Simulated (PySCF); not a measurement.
## The 37-electron isoelectronic series, non-relativistic

All values are computed (PySCF 2.14, energy differences of UHF-based or UKS calculations, no spin-orbit coupling). Each ion has its own even-tempered basis scaled to its charge (17s12p8d4f3g for the first); frozen: [Ar] 3d10. Ionisation energies in eV.

```json
{"ion": "Pb⁴⁵⁺", "configuration": "[Kr] 4d1 (2D)", "UHF": "2268.4", "LDA": "2271.5", "PBE": "2271.6", "PBE0": "2271.2", "r2SCAN": "2270.6", "MP2 (outer shells)": "2268.0", "NIST (with spin-orbit, Breit and QED)": "2292 ± 4 (t)"}
{"ion": "Po⁴⁷⁺", "configuration": "[Kr] 4d1 (2D)", "UHF": "2450.9", "LDA": "2454.2", "PBE": "2454.3", "PBE0": "2453.9", "r2SCAN": "2453.2", "MP2 (outer shells)": "2450.5", "NIST (with spin-orbit, Breit and QED)": "2480 ± 4 (t)"}
{"ion": "At⁴⁸⁺", "configuration": "[Kr] 4d1 (2D)", "UHF": "2544.9", "LDA": "n/a", "PBE": "n/a", "PBE0": "n/a", "r2SCAN": "n/a", "MP2 (outer shells)": "2544.4", "NIST (with spin-orbit, Breit and QED)": "2576 ± 4 (t)"}
{"ion": "Rn⁴⁹⁺", "configuration": "[Kr] 4d1 (2D)", "UHF": "2640.5", "LDA": "2643.8", "PBE": "2643.9", "PBE0": "2643.5", "r2SCAN": "2642.8", "MP2 (outer shells)": "2640.0", "NIST (with spin-orbit, Breit and QED)": "2674 ± 4 (t)"}
{"ion": "Th⁵³⁺", "configuration": "[Kr] 4d1 (2D)", "UHF": "3039.9", "LDA": "3043.4", "PBE": "3043.5", "PBE0": "3043.1", "r2SCAN": "3042.3", "MP2 (outer shells)": "3039.3", "NIST (with spin-orbit, Breit and QED)": "3086 ± 5 (t)"}
{"ion": "U⁵⁵⁺", "configuration": "[Kr] 4d1 (2D)", "UHF": "3249.8", "LDA": "3253.4", "PBE": "3253.5", "PBE0": "3253.0", "r2SCAN": "3252.2", "MP2 (outer shells)": "3249.1", "NIST (with spin-orbit, Breit and QED)": "3301 ± 5 (t)"}
{"ion": "Pu⁵⁷⁺", "configuration": "[Kr] 4d1 (2D)", "UHF": "3466.5", "LDA": "3470.2", "PBE": "3470.3", "PBE0": "3469.8", "r2SCAN": "3469.0", "MP2 (outer shells)": "3465.8", "NIST (with spin-orbit, Breit and QED)": "3527 ± 6 (t)"}
{"ion": "Cm⁵⁹⁺", "configuration": "[Kr] 4d1 (2D)", "UHF": "3690.0", "LDA": "3693.7", "PBE": "3693.8", "PBE0": "3693.3", "r2SCAN": "3692.5", "MP2 (outer shells)": "3689.2", "NIST (with spin-orbit, Breit and QED)": "3758 ± 7 (t)"}
{"ion": "Cf⁶¹⁺", "configuration": "[Kr] 4d1 (2D)", "UHF": "3920.3", "LDA": "3924.2", "PBE": "3924.3", "PBE0": "3923.7", "r2SCAN": "3922.8", "MP2 (outer shells)": "3919.5", "NIST (with spin-orbit, Breit and QED)": "3998 ± 12 (t)"}
```

Q: Interpolate the row of Ra⁵¹⁺.

A: configuration [Kr] 4d1 (2D); UHF 2836.7; LDA 2840.2; PBE 2840.3; PBE0 2839.8; r2SCAN 2839.1; MP2 (outer shells) 2836.2; NIST (with spin-orbit, Breit and QED) 2876 ± 4 (t).

Each ion has its own basis, so a series isn't perfectly smooth.

NIST values marked (s) are semi-empirical, (t) theoretical. Open shells are high-spin determinants of the terms that Hund's rules give.

All relativistic terms are absent from the calculated values; where these lie close to NIST, scalar and spin-orbit shifts of opposite sign can cancel.
